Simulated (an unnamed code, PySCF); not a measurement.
Gas-phase reaction R1 + R2 → P1, each structure at its B3LYP-D3(BJ)/def2-TZVP stationary point, reached from a drawn start (curvature not checked).
P1, CH4O2 (SMILES C=O.O) (charge 0, multiplicity 1, Z-matrix in Å and degrees):
```
C
O 1 1.2019
H 1 1.1046 2 122.20
H 1 1.1058 3 115.79 2 179.64
O 1 2.8222 3 82.40 4 90.57
H 5 0.9628 1 132.56 3 -147.44
H 5 0.9643 6 105.50 1 80.47
```
R1, CH2O (SMILES C=O) (charge 0, multiplicity 1):
```xyz
4

O      0.0000     0.0000     1.1930
C      0.0000     0.0000    -0.0059
H      0.0000     0.9388    -0.5935
H      0.0000    -0.9388    -0.5935
```
R2, H2O (SMILES O) (charge 0, multiplicity 1):
```xyz
3

O      0.00000     0.00000     0.38961
H      0.00000     0.76499    -0.19486
H      0.00000    -0.76499    -0.19486
```

| level | reaction energy (kcal/mol) | minus CCSD(T)/CBS(aug-cc-pVTZ, aug-cc-pVQZ) |
|---|---|---|
| HF/aug-cc-pVQZ | -1.80 | 1.29 |
| SVWN5/def2-TZVPPD | -4.83 | -1.75 |
| BLYP-D4/def2-TZVPPD | -2.79 | 0.30 |
| revPBE-D4/def2-TZVPPD | -2.73 | 0.35 |
| r2SCAN/def2-TZVPPD | -3.24 | -0.15 |
| B3LYP-D3(BJ)/def2-TZVPPD | -3.05 | 0.04 |
| PBE0/def2-TZVPPD | -2.47 | 0.62 |
| PBE0-D3(BJ)/def2-TZVPPD | -3.08 | 0.01 |
| BHLYP-D4/def2-TZVPPD | -3.29 | -0.20 |
| MP2/aug-cc-pVQZ | -3.13 | -0.05 |
| SCS-MP2/aug-cc-pVQZ | -2.71 | 0.37 |
| CCSD(T)/aug-cc-pVTZ | -3.21 | -0.12 |
| CCSD(T)/aug-cc-pVQZ | -3.11 | -0.03 |
| CCSD(T)/CBS(aug-cc-pVTZ, aug-cc-pVQZ) | -3.09 | 0.00 |

 The comparison column counts from a level with limits of its own.

P less R. No zero-point or thermal terms. One arrangement of each flexible species, with no search for the lowest. No counterpoise correction.

Frozen-core correlation throughout. CBS: X⁻³ extrapolation of the correlation energy, Hartree–Fock from the larger set.

Run with the unnamed code (Gaussian basis) for Hartree–Fock, density functionals and correlated methods; PySCF for the D3/D4 terms. Each number belongs to the level named beside it.

The unnamed code is an electronic-structure program.
